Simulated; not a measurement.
A set of 12 reactions (substitution), with CCSD(T)/CBS values in kJ/mol:

| reaction | ΔE |
| --- | --- |
| `COB(N)O` + `O[SiH](F)O[SiH2]Cl` → `CO[SiH](F)O[SiH2]Cl` + `NB(O)O` | 8.4 |
| `CS[SiH](O)S` + `S[Si]Cl` → `CS[Si]Cl` + `O[SiH](S)S` | 4.2 |
| `C=CO[Si](F)(F)F` + `BNC` → `BN(C)C=C` + `O[Si](F)(F)F` | -45.3 |
| `N[CH2][Zn][F]` + HCl → `[F][Zn][CH2]Cl` + NH₃ | -25.4 |
| `C=C1CC1C` + H–F → `C=C1CC1F` + CH₄ | 54.8 |
| `C[CH2][Al]([Cl])[Br]` + `[SiH3]O[Si]S` → `CS[Si]O[SiH3]` + `[CH3][Al]([Cl])[Br]` | -6.1 |
| `CC=C=N` + `OC1=NC1` → `COC1=NC1` + `C=C=N` | 39.3 |
| `BC[SiH](C)Cl` + `[OH][SnH]([OH])[OH]` → `C[O][SnH]([OH])[OH]` + `BC[SiH2]Cl` | 113.1 |
| `BNC[TeH]` + `CC=N` → `C/C=N\C[TeH]` + `BN` | -7.4 |
| `B/C(O)=C/C` + `C=N` → `B/C(=C\C)N=C` + H₂O | -16.4 |
| `CC(C)(C)CO` + `BC(O)[SiH3]` → `BC([SiH3])OC` + `CC(C)CO` | 53.2 |
| `CC(=O)[SiH2]N` + `C#CO` → `C#COC` + `N[SiH2]C=O` | 74.3 |

Gas-phase electronic energies from the program, PBE0-D4/def2-TZVP geometries. CBS: MP2 limit from def2 TZ/QZ plus the TZ coupled-cluster correction, frozen cores. This one scheme is used for every species. Double bonds are as drawn, so ΔE can hold a change between cis and trans. DFT in def2-TZVPP. B3LYP here is the variant with VWN-RPA as its local correlation; programs differ in this. def2 core potentials past Kr. For Br, Sn, Te outer-core shells are correlated without core-valence functions, which leaves a few kJ/mol of doubt a bond. Scalar relativity is left out up to krypton. Each species was taken in one conformer, which may not be the lowest.

**Question.** Give the mean, mean absolute and largest difference (level minus CCSD(T)/CBS, kJ/mol) for: PBE-D4, PBE0-D4, B3LYP-D4, ωB97X-V, ωB97M-V, B2PLYP, PBE, HF/def2-TZVPP, MP2/def2-TZVPP, CCSD/def2-TZVPP, CCSD(T)/def2-TZVPP, SCS-MP2/def2-QZVPP, HF/CBS(def2), MP2/CBS(def2). (An estimate is asked.)

**Answer.** Computed: 
```json
{"level": "PBE-D4", "mean": "-1.4", "mean absolute": "4.7", "largest": "-15.9"}
{"level": "PBE0-D4", "mean": "-0.2", "mean absolute": "3.2", "largest": "-9.6"}
{"level": "B3LYP-D4", "mean": "-2.7", "mean absolute": "5.9", "largest": "-18.0"}
{"level": "ωB97X-V", "mean": "-0.8", "mean absolute": "5.1", "largest": "-16.3"}
{"level": "ωB97M-V", "mean": "0.3", "mean absolute": "3.5", "largest": "-13.9"}
{"level": "B2PLYP", "mean": "-1.7", "mean absolute": "4.7", "largest": "-14.7"}
{"level": "PBE", "mean": "-1.4", "mean absolute": "6.0", "largest": "-20.7"}
{"level": "HF/def2-TZVPP", "mean": "-2.2", "mean absolute": "10.7", "largest": "-22.5"}
{"level": "MP2/def2-TZVPP", "mean": "0.7", "mean absolute": "3.4", "largest": "7.9"}
{"level": "CCSD/def2-TZVPP", "mean": "0.7", "mean absolute": "3.4", "largest": "5.8"}
{"level": "CCSD(T)/def2-TZVPP", "mean": "0.1", "mean absolute": "2.2", "largest": "4.2"}
{"level": "SCS-MP2/def2-QZVPP", "mean": "-0.5", "mean absolute": "1.1", "largest": "-3.9"}
{"level": "HF/CBS(def2)", "mean": "-2.3", "mean absolute": "10.9", "largest": "-21.9"}
{"level": "MP2/CBS(def2)", "mean": "0.6", "mean absolute": "5.1", "largest": "11.9"}
```

The largest T1 diagnostic in the set is 0.015, for `[F][Zn][CH2]Cl` (customary mark 0.02).

CCSD(T)/CBS is a level of theory with its own doubt, and the functionals carry their triple-zeta basis error, so these figures describe this set and don't rank the functionals.

Wall-clock times of runs on species here (2 to 18 atoms): PBE-D4/def2-TZVPP single point (48 runs), 0.2 to 17 s each on 2 to 4 threads, plus one NVIDIA H100 GPU for 2 of the runs; B3LYP-D4/def2-TZVPP single point (48 runs), 0.25 to 28 s each on 2 to 4 threads, plus one NVIDIA H100 GPU for 2 of the runs; wB97X-V/def2-TZVPP single point (48 runs), 0.4 to 32 s each on 2 to 4 threads, plus one NVIDIA H100 GPU for 2 of the runs; CCSD(T)/def2-QZVPP single point (14 runs), 0.75 to 71 s each on 2 to 4 threads, plus one NVIDIA H100 GPU for 4 of the runs; PBE0-D4/def2-TZVP relaxation (48 runs), 0.65 s to 2.8 min each on 2 to 4 threads, plus one NVIDIA H100 GPU for 3 of the runs; PBE0-D4/def2-TZVP vibrational analysis (34 runs), 0.8 s to 5.9 min each on 2 to 4 threads. They ran on various AMD EPYC, Arm Neoverse and Intel Xeon processors (where recorded). Some hosts and some GPUs were shared with other jobs. The program was a development build.
